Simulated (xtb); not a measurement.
xtb input (GFN2-xTB):

```bash
xtb mol.xyz --gfn 2 --ohess tight --chrg 0 --uhf 1
```
mol.xyz:
```
10

C     -1.15342013    -0.03269903     0.41992253
C      0.05255934     0.23461322    -0.55586769
C      1.34218176    -0.19825936     0.05848218
O      1.54334561    -0.72325824     1.12342036
O      2.42398136     0.03696678    -0.78898066
H     -1.02271458     0.45789965     1.37677108
H     -1.20904312    -1.08274809     0.57073278
H     -2.04241595     0.31405206    -0.04537581
H     -0.13407641    -0.28884828    -1.50277983
H      0.09129705     1.31856642    -0.76446919
```

End of the output:

```
   ------------------------------------------------------------------------
       1     30.15    -1.73514 ( 11.67%)    -1.20494 ( 88.33%)    -1.26683
       2    199.20    -0.63819 ( 99.60%)    -0.64684 (  0.40%)    -0.63823
       3    221.39    -0.58069 ( 99.74%)    -0.61556 (  0.26%)    -0.58078
   ------------------------------------------------------------------------

   temp. (K)  partition function   enthalpy   heat capacity  entropy
                                   cal/mol     cal/K/mol   cal/K/mol   J/K/mol
 298.15  VIB   33.1                 2060.036     12.757     12.294
         ROT  0.802E+05              888.752      2.981     25.422
         INT  0.265E+07             2948.788     15.737     37.716
         TR   0.604E+27             1481.254      4.968     38.765
         TOT                        4430.0419    20.7056    76.4810   319.9965

       T/K    H(0)-H(T)+PV         H(T)/Eh          T*S/Eh         G(T)/Eh
   ------------------------------------------------------------------------
    298.15    0.705972E-02    0.814425E-01    0.363386E-01    0.451039E-01
   ------------------------------------------------------------------------

         :::::::::::::::::::::::::::::::::::::::::::::::::::::
         ::                  THERMODYNAMIC                  ::
         :::::::::::::::::::::::::::::::::::::::::::::::::::::
         :: total free energy         -17.003510783859 Eh   ::
         ::.................................................::
         :: total energy              -17.048614716469 Eh   ::
         :: zero point energy           0.074382805376 Eh   ::
         :: G(RRHO) w/o ZPVE           -0.029278872766 Eh   ::
         :: G(RRHO) contrib.            0.045103932610 Eh   ::
         :::::::::::::::::::::::::::::::::::::::::::::::::::::

optimized geometry written to: xtbopt.xyz

           -------------------------------------------------
          | TOTAL ENERGY              -17.048614716469 Eh   |
          | TOTAL ENTHALPY            -16.967172189961 Eh   |
          | TOTAL FREE ENERGY         -17.003510783859 Eh   |
          | GRADIENT NORM               0.000215099755 Eh/α |
          | HOMO-LUMO GAP               4.989102894563 eV   |
           -------------------------------------------------

------------------------------------------------------------------------
------------------------------------------------------------------------
 total:
 SCF:
 ANC optimizer:
 analytical hessian:
```
